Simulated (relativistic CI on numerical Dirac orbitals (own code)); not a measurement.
Inner-shell lines of Rn LVII

Computed by Dirac-Coulomb-Breit CI, separate exchange-only KLI orbitals for each configuration, a model potential for QED, unscaled Slater integrals (own radial code, finite nucleus).

CI space (outside the closed core 2s2 2p6 3s2 3p6 3d10): 1s²4s², 1s4s²4p, 1s4s²5p, 1s²4s4p, 1s4s4p², 1s4s4p5p. Levels of other configurations are missing.

The table holds the strongest lines. The upper levels have an inner-shell vacancy. Auger decay, open to those above the ionisation limit, is not computed, and radiative decays to configurations outside the model are missing too. Absolute energies can be off by a few tenths of a per cent, so close lines can change order. LS names give the leading component, which can be well under half, for lower levels too. Brackets number the levels in order of energy.

```tsv
λ (Å)	Upper	Lower	A (s⁻¹)	gA (s⁻¹)
0.126399	1s4s²4p ³P°1 [6]	1s²4s² ¹S0 [1]	1.27e+15	3.80e+15
0.126394	1s4s4p² ³P1 [13]	1s²4s4p ³P°2 [4]	1.23e+15	3.69e+15
0.126392	1s4s4p² ¹P1 [17]	1s²4s4p ¹P°1 [5]	1.24e+15	3.72e+15
0.126392	1s4s4p² ³D3 [14]	1s²4s4p ³P°2 [4]	1.17e+15	8.20e+15
0.126387	1s4s4p² ¹D2 [18]	1s²4s4p ¹P°1 [5]	1.05e+15	5.24e+15
0.126107	1s4s4p² ³P1 [13]	1s²4s4p ³P°0 [2]	2.13e+15	6.39e+15
0.126102	1s4s4p² ³D2 [15]	1s²4s4p ³P°1 [3]	2.65e+15	1.33e+16
0.126102	1s4s4p² ⁵P3 [20]	1s²4s4p ³P°2 [4]	7.94e+14	5.56e+15
0.126096	1s4s²4p ¹P°1 [11]	1s²4s² ¹S0 [1]	2.76e+15	8.27e+15
0.12609	1s4s4p² ¹P1 [17]	1s²4s4p ³P°1 [3]	1.66e+15	4.98e+15
0.126088	1s4s4p² ¹P1 [23]	1s²4s4p ¹P°1 [5]	3.58e+15	1.07e+16
0.126086	1s4s4p² ³P2 [21]	1s²4s4p ³P°2 [4]	3.65e+15	1.82e+16
0.126068	1s4s4p² ³S1 [22]	1s²4s4p ³P°2 [4]	1.73e+15	5.18e+15
0.124554	1s4s4p5p ³D3 [45]	1s²4s4p ³P°2 [4]	5.60e+14	3.92e+15
0.124431	1s4s4p5p ³D2 [39]	1s²4s4p ³P°1 [3]	6.93e+14	3.46e+15
0.124425	1s4s4p5p ³D1 [37]	1s²4s4p ³P°0 [2]	1.24e+15	3.73e+15
0.124417	1s4s4p5p ⁵P3 [54]	1s²4s4p ³P°2 [4]	6.82e+14	4.77e+15
0.124415	1s4s²5p ¹P°1 [32]	1s²4s² ¹S0 [1]	1.31e+15	3.92e+15
0.124413	1s4s4p5p ³P1 [55]	1s²4s4p ³P°2 [4]	1.26e+15	3.79e+15
0.124408	1s4s4p5p ³D3 [56]	1s²4s4p ³P°2 [4]	5.67e+14	3.97e+15
```

Run time: the run behind this took 0.23 s (wall time) on one thread (processor not recorded).
